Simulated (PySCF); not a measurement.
Isomers C4H4F4O2:

A. SMILES C=CO[C@H](F)OC(F)(F)F
B. SMILES CO/C(=C\F)OC(F)(F)F
C. `F[C@@H]1C[C@H](F)OC(F)(F)O1`
D. `F[C@@H]1C[C@@H](F)OC(F)(F)O1`

Spectrum 1. 1H NMR (300 MHz, computed): δ 6.33 (m, 2H), 2.22 (m, 2H). 13C{1H} NMR (computed): δ 128.7 (C), 109.4 (CH), 37.8 (CH2).

Spectrum 2. 1H NMR (300 MHz, computed): δ 6.51 (m, 1H), 6.41 (m, 1H), 5.27 (m, 1H), 4.90 (m, 1H). 13C{1H} NMR (computed): δ 152.1 (CH), 128.9 (C), 119.2 (CH), 103.5 (CH2).

Spectrum 3. 1H NMR (300 MHz, computed): δ 6.24 (m, 2H), 2.62 (m, 1H), 2.37 (m, 1H). 13C{1H} NMR (computed): δ 128.8 (C), 108.3 (CH), 40.5 (CH2).

Spectrum 4. 1H NMR (300 MHz, computed): δ 7.09 (m, 1H), 4.29 (s, 3H). 13C{1H} NMR (computed): δ 158.9 (C), 131.3 (CH), 129.0 (C), 59.3 (CH3).

Theory: NMR shieldings at PBE0/pcSseg-1/GIAO, coordinates at the GFN2-xTB level, in PySCF 2.14.0 with density-fitted response routines (non-relativistic Hamiltonian, no solvent, equivalent nuclei averaged, a single conformation).

Scale: 1H (σ = 31.72 ppm) and 13C (σ = 186.93 ppm) against TMS (reference shieldings calculated alike). Splittings of carbon signals by F and P are missing where no couplings were computed. Where no couplings were computed, multiplicities follow the n + 1 count of equivalent neighbours, and m marks all less simple cases (inequivalent or close neighbours, rings, F or P nearby). Shifts are as computed. Against solution values, carbons near 30 ppm lie about +3 ppm off and those near 130 ppm about +5 ppm. Of 1309 compounds with measured shifts, 239 miss one by over three times the rms of a fit or turn the order of signals round; such compounds aren't used in these exercises.

Question: Match each spectrum to its structure.

Answer: 1–D, 2–A, 3–C, 4–B.

- Spectrum 1 (D): 3 13C signals; δC 128.7 is an sp3 carbon bearing two oxygens; δC 109.4 is an sp3 CH bonded to F and O.
- Spectrum 2 (A): 4 13C signals; δC 152.1 is an alkene carbon bearing oxygen; δC 128.9 is a CF3 carbon.
- Spectrum 3 (C): 3 13C signals; δC 128.8 is an sp3 carbon bearing two oxygens; δC 108.3 is an sp3 CH bonded to F and O.
- Spectrum 4 (B): 4 13C signals; δC 158.9 is an alkene carbon bearing oxygen; δC 129.0 is a CF3 carbon.

Cost: 4 timed runs behind this (PBE0/pcSseg-1 NMR shielding; inputs of 14 atoms) needed 48 to 59 s of wall time each, on one thread of Arm Neoverse N1. The hosts were shared with other jobs.
